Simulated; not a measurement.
The numbers below are computed, except where a source is named.
Ionisation ladder of americium, from Am LXXXIX to Am XCV. Each ion is in the ground configuration listed by NIST, and IE = E(next ion) - E(this ion), with E = 0 for the bare nucleus. Code: a radial shooting solver on a logarithmic mesh with Libxc functionals. Model: Dirac Kohn-Sham, PBE, spin-unpolarised, spherical densities, point nucleus; open shells are shared between the two j in proportion to 2j + 1.

species    configuration  E (hartree)  IE, Delta-SCF (eV)  -e(HOMO) (eV)   HOMO  IE, NIST (eV)    kind  error (eV)
Am LXXXIX   [He] 2s2 2p3  -16403.0962               30179          28336  2p3/2          28500  theory     +1678.5
Am XC       [He] 2s2 2p2  -15294.0560               30660          28800  2p3/2          33700  theory     -3039.8
Am XCI      [He] 2s2 2p1  -14167.3142               31141          29264  2p3/2          34300  theory     -3158.9
Am XCII         [He] 2s2  -13022.9006               35258          35041  2s1/2          35100  theory      +157.8
Am XCIII        [He] 2s1  -11727.2016               35682          35473  2s1/2          35549  theory      +133.1
Am XCIV             [He]  -10415.8947              140869         139960  1s1/2         139770  theory     +1099.0
Am XCV               1s1   -5239.0711              142562         141762  1s1/2         142154  theory      +408.9

Reference values: NIST Atomic Spectra Database (exp. = measured, semi-emp. = semi-empirical, theory = theoretical value adopted there). Errors are taken from the NIST values before rounding. The ionisation energy per charge of the ion left behind rises most, in proportion, at Am XCIV ([He]), from 383.68 to 1498.6 eV. Spin polarisation and multiplet splitting are left out, so open shells lie too high by an amount that depends on their filling. Sharing an open shell by 2j + 1 raises it above the true ground level by a part of the spin-orbit splitting, which enters the differences from NIST. Nuclear size, the Breit interaction and QED, all absent here, shift the 1s and 2s values of heavy ions.

Beside tabulated values, note that spin-unpolarised runs miss the spin-polarisation part of the exchange energy of open shells.

Cost: 7 timed runs behind this took 0.02 to 0.04 s of wall time each (median 0.03 s), on one thread (processor not recorded).
